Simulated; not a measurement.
Results at the PBE0-D4/def2-TZVP geometry: HOMO–LUMO gap (PBE/def2-TZVPP) 3.95 eV; HOMO energy (ωB97M-V/def2-TZVPP) -8.86 eV; HOMO energy (B3LYP/def2-TZVPP) -6.40 eV.

(1) Which molecule gave them?
A. `N=C=C(F)[SiH3]`
B. `FC1=C([SiH3])N1`
C. `[SiH3]SS`
D. `FC1=CO[SiH2]C1`

Results:

(1) B. The others give `N=C=C(F)[SiH3]`: 3.25, -9.12, -6.74; `FC1=CO[SiH2]C1`: 4.35, -8.70, -6.26; `[SiH3]SS`: 3.92, -9.44, -7.07.

B3LYP here is the variant with VWN-RPA as its local correlation; programs differ in this.

Wall times of runs on species here: PBE0-D4/def2-TZVP vibrational analysis (3 runs), 71 s to 3 min each. They ran on 2 threads of Arm Neoverse V1. Shared hosts; development build.
